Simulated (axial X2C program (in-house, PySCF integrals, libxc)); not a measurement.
## Photoelectron levels of RfN⁻ by EOM-IP-CCSD

Computed with an in-house all-electron X2C program for linear molecules (integrals from PySCF): two-component X2C with atomic mean-field Coulomb and Gaunt terms, Gaussian nuclei, basis Rf dyall-acv3z, N dyall-av3z with contracted cores.

R = 1.801 Å (near the PBE0 minimum at charge -1 of the determinant lowest at the starting distance; the state shown can have its own minimum elsewhere).

Hartree–Fock spinors of RfN⁻ (one of each Kramers pair; a window near the gap, which can cut inner shells):

| ω | occupied | ε (eV) | character |
| --- | --- | --- | --- |
| 3/2 | yes | -20.82 | 100% Rf f |
| 1/2 | yes | -17.38 | 56% N s, 14% Rf d, 10% Rf p |
| 1/2 | yes | -3.83 | 66% N p, 14% Rf d, 8% Rf p |
| 1/2 | yes | -3.18 | 58% N p, 24% Rf d, 8% Rf p |
| 3/2 | yes | -3.13 | 60% N p, 31% Rf d, 3% Rf f |
| 1/2 | yes | -1.99 | 54% Rf s, 18% Rf d, 13% N p |
| 1/2 | no | 2.15 | 97% Rf p, 3% Rf d |
| 3/2 | no | 2.15 | 97% Rf p, 3% Rf d |
| 1/2 | no | 2.18 | 96% Rf p, 3% Rf d |
| 1/2 | no | 3.14 | 75% Rf s, 14% Rf d, 8% Rf p |
| 1/2 | no | 3.27 | 84% Rf d, 12% Rf s, 2% Rf p |
| 3/2 | no | 3.29 | 96% Rf d, 3% Rf p |

Vertical detachment energies of RfN⁻ to the states of RfN:

```
Ω of RfN  vertical detachment energy (eV)  above lowest (cm⁻¹)                  ionised spinor  one-hole weight
     1/2                            1.895                    0  34% N pσ, 24% Rf dσ, 24% Rf sσ             0.93
     3/2                            2.553                 5305             61% N pπ, 31% Rf dπ             0.91
     1/2                            2.796                 7268             55% N pπ, 24% Rf dπ             0.91
     1/2                            2.922                 8287  45% Rf sσ, 33% N pσ, 15% Rf pσ             0.94
```

(1) How far does the lowest EOM-IP-CCSD energy lie from the Koopmans value −ε of the highest filled spinor?

(2) What is the splitting of the first π pair in the table, and is it regular or inverted?

This point took 24 s on 1 thread of Arm Neoverse V1 (shared host).

Reference electrons by ω block (each with its −ω partner): 1/2: 31, 3/2: 16, 5/2: 7, 7/2: 2. 18 electrons of RfN⁻ correlated (inner shells frozen), 84 natural virtual spinors (a truncated set); levels can be off by some tenths of an eV. Roots sought by Ω: (1/2: 4, 3/2: 3, 5/2: 1); rows need 60 % one-particle weight and stop where some Ω has no more roots. Missing are any skipped roots, higher Ω and states of a further excitation; these come out far too high here and may in truth be low or lowest. T1 of the reference 0.035 (Lee–Taylor). Number of frozen shells: Rf 5 s, 4 p, 3 d, 2 f; N 1 s. Large amplitudes in the reference (orbital relaxation or multireference character) lower the reliability.

Results:

(1) 1.895 eV against 1.99 eV, a shift of -0.10 eV: relaxation of the final state lowers the energy and the loss of correlation raises it.

(2) E(3/2) − E(1/2) = 5305 − 7268 = -1963 cm⁻¹ at EOM-IP-CCSD: inverted, Ω = 3/2 lower. Splittings at this level can be off by ten to twenty per cent.
